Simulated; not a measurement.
Co V, configuration [Ar] 3d5.

Calculated with a radial shooting solver on a logarithmic mesh with Libxc functionals: scalar-relativistic Kohn-Sham, TASK exchange with Perdew-Wang LDA correlation, spin-polarised, spherical densities, finite nucleus; open shells are filled with parallel spins first; meta-GGA in the generalised Kohn-Sham scheme; Fermi nuclear charge, rms radius 3.7875 fm.

Energy parts (Ry):
part                       energy
total                 -2777.98564
kinetic                2813.17901
electron-nucleus      -6552.56266
Hartree                1076.88186
exchange-correlation   -115.48386

Orbitals (lengths in bohr, moments of r in powers of bohr; <r^-3> diverges for s and p1/2; r(90%) holds 90 % of the orbital's charge):
| orbital | occ. | eigenvalue (Ry) | <r^-3> | r(90%) |
|---|---|---|---|---|
| 1s up | 1 | -564.5777 | - | 0.101 |
| 1s down | 1 | -564.5842 | - | 0.101 |
| 2s up | 1 | -71.66621 | - | 0.397 |
| 2s down | 1 | -71.27842 | - | 0.395 |
| 2p up | 3 | -61.97364 | 547.4 | 0.370 |
| 2p down | 3 | -61.69425 | 552.0 | 0.367 |
| 3s up | 1 | -12.51982 | - | 1.14 |
| 3s down | 1 | -11.83909 | - | 1.15 |
| 3p up | 3 | -9.67953 | 74.12 | 1.21 |
| 3p down | 3 | -8.99563 | 71.01 | 1.22 |
| 3d up | 5 | -5.09996 | 7.603 | 1.40 |

The highest occupied level is 3d up at -69.388 eV. The spin density at the nucleus is -2.188 e/bohr^3 (1s 0.125, 2s -6.344, 3s 4.032).

Empty levels of this run are not shown, since the potential may be unsettled where no density lies.

Timing: the calculation behind this took 0.24 s of wall time on one thread (processor not recorded).
